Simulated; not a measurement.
The neptunium ion Np3+, 90 electrons, occupied as [Rn] 5f4.

All-electron calculation, Dirac Kohn-Sham, PBE, spin-unpolarised, spherical densities, point nucleus; open shells fill j = l - 1/2 first. Program: a radial shooting solver on a logarithmic mesh with Libxc functionals.

Energy parts (hartree):
total: -28878.1253
kinetic: 35662.6551
electron-nucleus: -74725.7304
Hartree: 10672.7661
exchange-correlation: -487.8160

Orbitals (lengths in bohr, moments of r in powers of bohr; <r^-3> diverges for s and p1/2; r(90%) holds 90 % of the orbital's charge):
orbital,occ.,eigenvalue (hartree),<r^-3>,r(90%),<r>
1s1/2,2,-4371.758,-,0.0249,0.01342
2s1/2,2,-820.4777,-,0.0880,0.05555
2p1/2,2,-791.2075,-,0.0762,0.04493
2p3/2,4,-642.6603,36750,0.0899,0.05531
3s1/2,2,-208.4787,-,0.214,0.1447
3p1/2,2,-195.2274,-,0.206,0.1359
3p3/2,4,-160.8997,9158,0.232,0.1546
3d3/2,4,-140.1106,1631,0.207,0.1332
3d5/2,6,-133.1929,1248,0.214,0.1387
4s1/2,2,-54.10939,-,0.450,0.3143
4p1/2,2,-48.12957,-,0.453,0.3126
4p3/2,4,-39.13104,2430,0.505,0.3493
4d3/2,4,-29.66689,406.9,0.512,0.3456
4d5/2,6,-28.01869,302.7,0.527,0.3566
4f5/2,6,-15.57589,75.19,0.534,0.3448
4f7/2,8,-15.14236,70.27,0.542,0.3502
5s1/2,2,-12.74594,-,0.922,0.6534
5p1/2,2,-10.40978,-,0.966,0.6792
5p3/2,4,-8.25372,579.8,1.08,0.7584
5d3/2,4,-4.84575,80.55,1.23,0.8471
5d5/2,6,-4.52543,59.05,1.27,0.8751
6s1/2,2,-2.66142,-,2.03,1.435
6p1/2,2,-1.97913,-,2.28,1.594
6p3/2,4,-1.61726,94.11,2.60,1.812
5f5/2,4,-0.99902,6.709,2.14,1.340
5f7/2,0,-0.96245,6.107,2.20,1.374

The highest occupied level is 5f5/2 at -27.185 eV. The density falls to 0.001 e/bohr^3 at r = 3.57 bohr.

Cost: the calculation behind this took 0.29 s on one thread (processor not recorded).
